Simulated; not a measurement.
The numbers below are computed, except where a source is named.
Cm LXXXIV, configuration [Ne] 3s2 3p1 (the NIST ground configuration). Code: a radial shooting solver on a logarithmic mesh with Libxc functionals. Model: Dirac Kohn-Sham, exchange-only PBE, spin-unpolarised, spherical densities, finite nucleus; open shells fill j = l - 1/2 first; Fermi nuclear charge, rms radius 5.8153 fm. Some entries of the table are withheld. Estimate them.

orbital  occ.  eigenvalue (eV)  <r^2> (bohr^2)
1s1/2       2        -136784.4       0.0002316
2s1/2       2        -32387.20             (1)
2p1/2       2        -31699.64        0.002248
2p3/2       4        -26838.76        0.003345
3s1/2       2        -13136.20         0.01905
3p1/2       1              (2)             (3)
3p3/2       0              (4)             (5)
3d3/2       0        -11256.32             (6)
3d5/2       0        -10967.54             (7)
4s1/2       0        -7002.969             (8)

Answer. 
(1) 2s1/2 <r^2> (bohr^2): 0.003311
(2) 3p1/2 eigenvalue (eV): -12888.63
(3) 3p1/2 <r^2> (bohr^2): 0.01670
(4) 3p3/2 eigenvalue (eV): -11548.64
(5) 3p3/2 <r^2> (bohr^2): 0.02114
(6) 3d3/2 <r^2> (bohr^2): 0.01511
(7) 3d5/2 <r^2> (bohr^2): 0.01625
(8) 4s1/2 <r^2> (bohr^2): 0.06591

Run time: the run behind this took 0.05 s of wall time on one thread (processor not recorded).
